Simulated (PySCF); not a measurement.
Al2Cl4F2, singlet, geometry from GFN2-xTB (such geometries of metal compounds can be far from the true shape). Base run: DF-HF/6-31G (PySCF).

The PySCF input:
```python
from pyscf import gto, scf

mol = gto.M(
    atom='''
Al    1.46419259   -0.01042958    0.00597718
Al   -1.46419259    0.01042958   -0.00597718
F     0.00824385    1.15836067    0.00177834
Cl    2.17412559   -0.01837223    1.88856022
Cl    2.18951229   -0.01271037   -1.87074682
F    -0.00824385   -1.15836067   -0.00177834
Cl   -2.18951229    0.01271037    1.87074682
Cl   -2.17412559    0.01837223   -1.88856022
''',
    basis='6-31g',
    verbose=4,
    symmetry=True,
)

mf = scf.RHF(mol)
mf = mf.density_fit(auxbasis='def2-universal-jkfit')
mf.kernel()
mf.analyze()
```

Variants of this job, named by their change:

```csv
change,ΔE vs base (mEh),point group used,SCF cycles,outcome
base,0.000,D2h,9,converged
irrep_nelec = Ag:24 B1g:6 B2g:8 B3g:18 Au:4 B1u:22 B2u:18 B3u:12,1196.3,D2h,11,converged
symmetry_subgroup = C2h,0.000,C2h,9,converged
symmetry = off,0.000,C1,9,converged
irrep_nelec = Ag:26 B1g:4 B2g:8 B3g:16 Au:4 B1u:24 B2u:18 B3u:12,853.3,D2h,10,converged
irrep_nelec = Ag:28 B1g:6 B2g:8 B3g:16 Au:2 B1u:22 B2u:18 B3u:12,794.4,D2h,10,converged
irrep_nelec = Ag:24 B1g:6 B2g:8 B3g:16 Au:6 B1u:22 B2u:18 B3u:12,1961.7,D2h,10,converged
symmetry_subgroup = D2,-,-,-,input refused
symmetry_subgroup = C2v,0.000,C2v,9,converged
```

- symmetry_subgroup = D2: ended with `pyscf.lib.exceptions.PointGroupSymmetryError: D2 not in Ablien subgroup of D2h`
